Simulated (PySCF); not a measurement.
The same groups moved round the core (benzothiophene methyl+silyl). Isolated molecules, 0 K electronic values unless said otherwise. Strings in code marks are SMILES.

Quantity: electronic energy of isomers of C9H10SSi relative to `Cc1c([SiH3])sc2ccccc12`, in kJ/mol.

A: `Cc1ccc([SiH3])c2ccsc12`
B: `Cc1c([SiH3])ccc2sccc12`
C: `Cc1cc([SiH3])c2sccc2c1`

Problem. Rank these by electronic energy of isomers of C9H10SSi relative to `Cc1c([SiH3])sc2ccccc12` (lowest first), as PBE/6-31G* // B3LYP-D3(BJ)/def2-SVP (PySCF) gives it.

Solution. A (6.41 kJ/mol), C (11.33 kJ/mol), B (16.70 kJ/mol)
